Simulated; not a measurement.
Cl$_{3}$Fe (SMILES [Cl][Fe]([Cl])[Cl]), sextet, geometry from GFN2-xTB (such geometries of metal compounds can be far from the true shape).

Input for the program:
Input:
```yaml
crystal:
  periodic: [false, false, false]
  atoms:
    - {symbol: Fe, position_ang: [-0.09061902, -0.36016981, -0.20402693]}
    - {symbol: Cl, position_ang: [1.97242024, -0.04348847, -0.35061360]}
    - {symbol: Cl, position_ang: [-0.67696321, -0.59021958, 1.79126336]}
    - {symbol: Cl, position_ang: [-1.15686324, 1.18455599, -1.12860857]}
basis:
  gaussian:
    orbitals: STO-3G
hamiltonian:
  xc: pbe
magnetization: {spin_polarized: true, initial_magnetization: 5}
```

What is the computed total energy (unnamed code with PBE/STO-3G)?

-2614.9157 Eh

What is the computed number of basis functions (PBE/STO-3G)?

45

What <S^2> does PBE/STO-3G give?

8.761
